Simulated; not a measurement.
**Molecular dynamics of C$_{3}$H$_{10}$N$_{2}$Si**

The input (input.yaml):

```yaml
crystal:
  periodic: [false, false, false]
  atoms:
    - { symbol: C, position_ang: [1.848853, -1.285707, 1.096606] }
    - { symbol: "N", position_ang: [1.870381, -0.966803, -0.504336] }
    - { symbol: C, position_ang: [0.938187, 0.095982, -0.514079] }
    - { symbol: "N", position_ang: [0.261201, 0.541338, 0.448155] }
    - { symbol: C, position_ang: [-0.691579, 1.69528, 0.143214] }
    - { symbol: Si, position_ang: [-2.758081, 0.874914, -0.102453] }
    - { symbol: H, position_ang: [2.857168, -1.297732, 1.557452] }
    - { symbol: H, position_ang: [1.3109, -2.251016, 1.306836] }
    - { symbol: H, position_ang: [1.359409, -0.407954, 1.570383] }
    - { symbol: H, position_ang: [2.859981, -0.575974, -0.607124] }
    - { symbol: H, position_ang: [1.019116, 0.595314, -1.528411] }
    - { symbol: H, position_ang: [-0.633235, 2.134567, -0.909937] }
    - { symbol: H, position_ang: [-0.627964, 2.517661, 0.879702] }
    - { symbol: H, position_ang: [-3.437316, 1.811994, -1.101342] }
    - { symbol: H, position_ang: [-3.486796, 0.992628, 1.141547] }
    - { symbol: H, position_ang: [-2.742013, -0.425391, -0.636055] }
magnetization:
  spin_polarized: true
basis:
  gaussian: { orbitals: STO-3G }
hamiltonian:
  xc: pbe0
md:
  timestep: 0.5
  n_steps: 150
  ensemble: nve
  temperature: 300.0
  initial_velocities: maxwell_boltzmann
  seed: 399188
```

Command:

```bash
$ dft run input.yaml --threads 1 --pin off --max-ram 2048MiB --backend cpu --events-out ev --progress --plain --runs-dir out
```

It goes on from the last frame of an earlier run, with new velocities.

Output, in part (one step line in 6, the closing report, with atoms numbered from 0):

```
md step     0: t =     0.00 fs  T =   300.0 K  F+E_penalty+E_count = -13949.64564131 eV  E_kin = 0.542892 eV  conserved = -13949.10274931 eV  (28 SCF iters)
md step     6: t =     3.00 fs  T =   444.1 K  F+E_penalty+E_count = -13949.90739309 eV  E_kin = 0.803603 eV  conserved = -13949.10379046 eV  (32 SCF iters)
md step    12: t =     6.00 fs  T =   834.0 K  F+E_penalty+E_count = -13950.61494238 eV  E_kin = 1.509281 eV  conserved = -13949.10566149 eV  (31 SCF iters)
md step    18: t =     9.00 fs  T =  1057.9 K  F+E_penalty+E_count = -13951.02065167 eV  E_kin = 1.914416 eV  conserved = -13949.10623538 eV  (32 SCF iters)
md step    24: t =    12.00 fs  T =  1005.0 K  F+E_penalty+E_count = -13950.92335500 eV  E_kin = 1.818760 eV  conserved = -13949.10459452 eV  (33 SCF iters)
md step    30: t =    15.00 fs  T =   901.9 K  F+E_penalty+E_count = -13950.73734723 eV  E_kin = 1.632070 eV  conserved = -13949.10527701 eV  (31 SCF iters)
md step    36: t =    18.00 fs  T =   742.2 K  F+E_penalty+E_count = -13950.44712022 eV  E_kin = 1.343059 eV  conserved = -13949.10406076 eV  (28 SCF iters)
md step    42: t =    21.00 fs  T =   781.0 K  F+E_penalty+E_count = -13950.51882109 eV  E_kin = 1.413408 eV  conserved = -13949.10541279 eV  (30 SCF iters)
md step    48: t =    24.00 fs  T =   784.6 K  F+E_penalty+E_count = -13950.52517294 eV  E_kin = 1.419775 eV  conserved = -13949.10539814 eV  (29 SCF iters)
md step    54: t =    27.00 fs  T =   721.2 K  F+E_penalty+E_count = -13950.40816388 eV  E_kin = 1.305022 eV  conserved = -13949.10314172 eV  (29 SCF iters)
md step    60: t =    30.00 fs  T =   943.4 K  F+E_penalty+E_count = -13950.81342053 eV  E_kin = 1.707193 eV  conserved = -13949.10622753 eV  (30 SCF iters)
md step    66: t =    33.00 fs  T =   989.9 K  F+E_penalty+E_count = -13950.89733583 eV  E_kin = 1.791281 eV  conserved = -13949.10605475 eV  (30 SCF iters)
md step    72: t =    36.00 fs  T =   766.7 K  F+E_penalty+E_count = -13950.49144030 eV  E_kin = 1.387461 eV  conserved = -13949.10397918 eV  (30 SCF iters)
md step    78: t =    39.00 fs  T =   696.6 K  F+E_penalty+E_count = -13950.36648623 eV  E_kin = 1.260652 eV  conserved = -13949.10583421 eV  (31 SCF iters)
md step    84: t =    42.00 fs  T =   614.5 K  F+E_penalty+E_count = -13950.21601610 eV  E_kin = 1.112072 eV  conserved = -13949.10394453 eV  (32 SCF iters)
md step    90: t =    45.00 fs  T =   699.6 K  F+E_penalty+E_count = -13950.37127321 eV  E_kin = 1.266009 eV  conserved = -13949.10526435 eV  (33 SCF iters)
md step    96: t =    48.00 fs  T =   885.6 K  F+E_penalty+E_count = -13950.70762235 eV  E_kin = 1.602547 eV  conserved = -13949.10507525 eV  (32 SCF iters)
md step   102: t =    51.00 fs  T =   968.3 K  F+E_penalty+E_count = -13950.85737488 eV  E_kin = 1.752223 eV  conserved = -13949.10515203 eV  (31 SCF iters)
md step   108: t =    54.00 fs  T =   860.2 K  F+E_penalty+E_count = -13950.66220451 eV  E_kin = 1.556604 eV  conserved = -13949.10560062 eV  (30 SCF iters)
md step   114: t =    57.00 fs  T =   759.4 K  F+E_penalty+E_count = -13950.47773106 eV  E_kin = 1.374215 eV  conserved = -13949.10351637 eV  (31 SCF iters)
md step   120: t =    60.00 fs  T =   796.0 K  F+E_penalty+E_count = -13950.54651068 eV  E_kin = 1.440525 eV  conserved = -13949.10598567 eV  (31 SCF iters)
md step   126: t =    63.00 fs  T =   640.2 K  F+E_penalty+E_count = -13950.26296973 eV  E_kin = 1.158573 eV  conserved = -13949.10439657 eV  (32 SCF iters)
md step   132: t =    66.00 fs  T =   679.8 K  F+E_penalty+E_count = -13950.33376472 eV  E_kin = 1.230260 eV  conserved = -13949.10350504 eV  (33 SCF iters)
md step   138: t =    69.00 fs  T =   971.4 K  F+E_penalty+E_count = -13950.86423392 eV  E_kin = 1.757896 eV  conserved = -13949.10633763 eV  (31 SCF iters)
md step   144: t =    72.00 fs  T =  1026.7 K  F+E_penalty+E_count = -13950.96383881 eV  E_kin = 1.857971 eV  conserved = -13949.10586759 eV  (31 SCF iters)
md step   150: t =    75.00 fs  T =   799.0 K  F+E_penalty+E_count = -13950.54993469 eV  E_kin = 1.445833 eV  conserved = -13949.10410199 eV  (28 SCF iters)
Total energy: -13950.54995699 eV, -512.6732548970 hartree
Atom 0 at     1.998308    -1.533116     1.022149 Å, force    -0.087268    -1.242457    -2.638939 eV/Å
Atom 1 at     2.044846    -0.701635    -0.257826 Å, force    -1.933455     2.639890     1.595494 eV/Å
Atom 2 at     0.897803     0.236959    -0.407357 Å, force     5.133469    -3.505613    -0.299421 eV/Å
Atom 3 at     0.082449     0.507708     0.546060 Å, force    -1.914297     2.258912    -0.526224 eV/Å
Atom 4 at    -0.814629     1.531833    -0.186526 Å, force    -3.611482    -1.175418    -0.939215 eV/Å
Atom 5 at    -2.731844     0.946053    -0.086560 Å, force     1.239199     2.979508    -0.783266 eV/Å
Atom 6 at     2.782659    -2.262653     0.754104 Å, force     0.443201     0.020041     1.333010 eV/Å
Atom 7 at     1.076144    -2.141108     0.975511 Å, force    -0.290829     0.251961     0.777413 eV/Å
Atom 8 at     2.105275    -1.005967     2.010225 Å, force     0.147103    -0.117631    -1.295800 eV/Å
Atom 9 at     2.097276    -1.237306    -1.158678 Å, force     0.184999    -0.641874     0.495333 eV/Å
Atom 10 at     1.028740     0.688279    -1.377057 Å, force    -0.462216     0.577296    -1.109326 eV/Å
Atom 11 at    -0.594478     1.779895    -1.266482 Å, force     0.210624    -1.188693     0.764111 eV/Å
Atom 12 at    -0.839569     2.534794     0.182084 Å, force     0.268434     1.041405     1.833298 eV/Å
Atom 13 at    -3.437635     2.122453    -0.757110 Å, force     0.577605    -1.637653     0.709975 eV/Å
Atom 14 at    -3.114100     0.937129     1.288610 Å, force    -0.144182    -0.052209     0.408235 eV/Å
Atom 15 at    -3.129921    -0.305136    -0.662311 Å, force     0.239096    -0.207464    -0.324679 eV/Å
Dipole moment:     0.015119    -0.224114    -0.379669 e Å
```

All steps were run. The conserved energy stayed within 0.3 meV per atom of its start (net change -0.085 meV per atom), so the integration is sound. The system heated up, since it started high on the potential surface and ran downhill. A run of 0.075 ps of so small a system gives no equilibrium averages. Limits of this set-up: minimal basis.

The same pairs are bonded in the first frame and the last. Pairs count as bonded within 1.25 times the sum of covalent radii (0.12 Å more for H–H).

Last frame:

```xyz
16
Properties=species:S:1:pos:R:3
C 1.998 -1.533 1.022
N 2.045 -0.702 -0.258
C 0.898 0.237 -0.407
N 0.082 0.508 0.546
C -0.815 1.532 -0.186
Si -2.732 0.946 -0.087
H 2.783 -2.263 0.754
H 1.076 -2.141 0.976
H 2.105 -1.006 2.010
H 2.097 -1.237 -1.159
H 1.029 0.688 -1.377
H -0.595 1.780 -1.266
H -0.840 2.535 0.182
H -3.438 2.123 -0.757
H -3.114 0.937 1.289
H -3.130 -0.305 -0.662
```

Run time: 11 min on 1 thread of Intel(R) Xeon(R) Platinum 8375C CPU @ 2.90GHz (Ice Lake) (shared host), peak memory 0.19 GiB.
